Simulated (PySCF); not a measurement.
Species: C6H6FO2 (doublet state).
Z-matrix (Å and degrees, GFN2-xTB geometry), rows numbered from 1:
```
C 
C   1  1.5238
C   2  1.5514  1  109.62
O   3  1.2115  2  124.04  1    57.75
C   3  1.4147  2  108.30  1  -118.96
C   5  1.4068  3  112.97  2    -1.37
O   6  1.2106  5  129.14  3   179.45
C   2  1.5120  1  114.53  3  -118.04
F   8  1.3693  2  112.12  1  -127.02
H   1  1.0882  2  110.76  3    65.17
H   1  1.0878  2  110.17  3  -174.41
H   1  1.0873  2  109.57  3   -54.54
H   2  1.0944  1  110.46  3   117.24
H   5  1.0760  3  123.60  2   178.24
H   8  1.0960  2  114.49  1    -4.93
```

The species is `C[C@@H]1C(=O)[CH]C(=O)[C@H]1F` [radical].

Theory: PySCF 2.14.0, UKS B3LYP, pcH-1 on C F H O, non-relativistic, mean-field spin-orbit, GIAO. Geometry: GFN2-xTB; no solvent, vibrations or thermal averaging. Couplings are sensitive to structure, and on GFN2-xTB geometries they can be far from those on DFT ones. No stability test was run, so a lower SCF solution isn't excluded. ⟨S²⟩ is 0.773 where a pure state has 0.75.

The Mulliken spin populations are largest on C5 (+0.70), O7 (+0.31), O4 (+0.27) and C6 (-0.14). Three atoms exceed +0.15. The angles at C5 add up to 360.0°, so it is planar; its axial dipolar tensor and the negative coupling of its proton fit spin in a p orbital normal to that plane.

Problem. Find Q in a(H) = Q·ρ(C) for the protons on the planar carbons that carry spin.

Solution. 
```json
{"H": "H14", "C": "C5", "ρ(C)": "+0.704", "a(H) (G)": "-15.03", "a/ρ (G)": "-21.4"}
```

One proton gives one ratio, Q = -21.4 G, and no test of linearity.

Couplings in gauss use g_iso = 2.0082.

Run time: the PySCF run behind this (15 atoms in its input) took 94 s (wall time) on one thread of Arm Neoverse V2, with a peak memory of 1.1 GiB. The host was shared with other jobs.
